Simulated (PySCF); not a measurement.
Fm²⁺ (fermium, charge +2) across methods

[Rn] 5f11 7s1, one real determinant (an excited configuration). Calculation: PySCF 2.14, in cc-pVDZ-X2C (9s8p6d4f1g, 100 functions); the spin-free X2C one-electron Hamiltonian (Gaussian nucleus).

```tsv
method	E (hartree)	mean ε 5f α (eV)	mean ε 5f β (eV)	mean ε 7s α (eV)	Σ⟨r²⟩ (bohr²)	⟨S²⟩
PBE	-34728.69	-26.908	-25.332	-17.843	60.68	6.000
LDA	-34708.54	-27.122	-25.464	-18.181	60.66	6.000
r2SCAN	-34727.17	-27.302	-25.683	-17.910	60.68	6.001
PBE0	-34727.46	-29.407	-27.631	-18.424	60.61	6.001
UHF	-34717.46722	-35.811	-33.314	-19.707	60.85	6.002
```

⟨L²⟩ = 34.01 against 42 for a pure I term, so this real determinant mixes terms. Spin-orbit coupling, absent here, splits the open shell strongly.
